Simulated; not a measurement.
`[BH2][AlH][O][SiH3]` + `[SiH3]BCl` → `[SiH3][SiH2]BCl` + `[BH2][AlH][OH]` at 700 K and 1 bar (formal exchange of groups at the Si–O bond).

Calculated with an electronic-structure code (gas phase, PBE0-D4/def2-TZVP geometries, no zero-point term in ΔE). CCSD(T)/CBS is the MP2 limit (def2-TZVPP, def2-QZVPP) plus CCSD(T) − MP2 in def2-TZVPP, frozen cores. This one scheme is used for every species. One conformer a species, not always the lowest.

| species | CCSD(T)/CBS energy (Eh) | H − E (kJ/mol) | S (J/(mol·K)) |
| --- | --- | --- | --- |
| `[BH2][AlH][O][SiH3]` | -634.71196 | 228.9 | 508.3 |
| `[SiH3]BCl` | -776.06195 | 155.3 | 393.5 |
| `[SiH3][SiH2]BCl` | -1066.34562 | 227.2 | 491.3 |
| `[BH2][AlH][OH]` | -344.39123 | 163.1 | 385.6 |

H − E and S are ideal-gas, rigid-rotor, harmonic terms from PBE0-D4/def2-TZVP, for one conformer and one mirror image of each species. 1 Eh = 2625.50 kJ/mol, R = 8.31446 J/(mol·K).

Q: By hand: ΔE, ΔH, ΔS and ΔG.

A: ΔE = (-1066.34562) + (-344.39123) − (-634.71196) − (-776.06195) = 0.03706 Eh = 97.3 kJ/mol. Δ(H − E) = 227.2 + 163.1 − 228.9 − 155.3 = 6.1, so ΔH = 103.4 kJ/mol. ΔS = 491.3 + 385.6 − 508.3 − 393.5 = -24.9 J/(mol·K). ΔG = 103.4 − 700 × (-24.9)/1000 = 120.8 kJ/mol.

Q: By hand: the equilibrium constant, and the temperature at which ΔG would vanish if ΔH and ΔS stayed fixed.

A: log₁₀ K = −ΔG/(RT ln 10) = -9.0. ΔH and −TΔS have one sign here, so there is no such temperature.

ΔH outweighs TΔS. A doubt of 5 kJ/mol in ΔE shifts log₁₀ K by 0.4 here. Other conformers and mirror images would add mixing entropy, several J/(mol·K) or more a flexible species. Modes under 60 cm⁻¹, often nearly free rotors, make the harmonic entropy too high. These are equilibria of isolated gas molecules and say nothing of rates. Largest T1 diagnostic: 0.014 (customary marks: 0.02 for closed shells, 0.045 for open ones).

Wall-clock times of runs on species here (7 to 10 atoms): PBE0-D4/def2-TZVPP single point (4 runs), 1.8 to 6.5 s each; MP2/def2-QZVPP single point (3 runs), 9 to 29 s each; PBE0-D4/def2-TZVP relaxation (4 runs), 9 to 66 s each; PBE0-D4/def2-TZVP vibrational analysis (4 runs), 46 s to 3.2 min each. They ran on 2 threads of various AMD EPYC and Arm Neoverse processors. The hosts were shared, so the times are rough. The program was a development build.
